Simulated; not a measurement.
Consider the substitution at a C–Si bond: `OC[SiH]1C[SiH2]1` + H₂Se → `OC[SeH]` + `C1[SiH2][SiH2]1`.

Calculated with an electronic-structure code (gas phase, PBE0-D4/def2-TZVP geometries, no zero-point term in ΔE). CCSD(T)/CBS is the MP2 limit (def2-TZVPP, def2-QZVPP) plus CCSD(T) − MP2 in def2-TZVPP, frozen cores. Functionals use def2-TZVPP. For Se outer-core shells are correlated without core-valence functions, which leaves a few kJ/mol of doubt a bond. Scalar relativity is left out up to krypton. Each species was taken in one conformer, which may not be the lowest. Close contacts that the SMILES don't draw, and that count in the energies: H···Si 1.64 Å in `OC[SiH]1C[SiH2]1`.

CCSD(T)/CBS gives -1.4 kcal/mol.

Task: Another level gave -3.2 kcal/mol. Which?
A. HF/def2-TZVPP
B. PBE0/def2-TZVPP
C. ωB97X-V/def2-TZVPP
D. CCSD(T)/def2-TZVPP

Result: C. ωB97X-V -3.2, PBE0 -2.1, HF/def2-TZVPP -7.2, CCSD(T)/def2-TZVPP -1.1 kcal/mol.

Largest T1 diagnostic among the species: 0.014.

In def2-TZVPP, CCSD(T) changes the Hartree–Fock value by +6.1 kcal/mol (the triples alone add +0.7 kcal/mol) and MP2 changes it by +4.9 kcal/mol. The D4 term adds +2.1 kcal/mol with B3LYP and +1.2 kcal/mol with PBE0; it sums over pairs of atoms, weighted by their polarisabilities, and B3LYP, whose exchange is more repulsive, gets the larger term.

B3LYP here is the variant with VWN-RPA as its local correlation; programs differ in this.

CCSD(T)/CBS has its own doubt, a few kJ/mol and more with outer-core shells, so smaller differences from it don't rank the levels.

Wall times of runs on species here (3 to 13 atoms): PBE0-D4/def2-TZVPP single point (4 runs), 0.56 to 4.2 s each on 2 to 4 threads; CCSD(T)/def2-QZVPP single point, 7.5 s on 2 threads; PBE0-D4/def2-TZVP relaxation (4 runs), 3.7 to 39 s each on 2 to 4 threads; PBE0-D4/def2-TZVP vibrational analysis (3 runs), 4.5 to 73 s each on 2 threads. They ran on various AMD EPYC and Arm Neoverse processors. The hosts were shared with other jobs. The program was a development build.
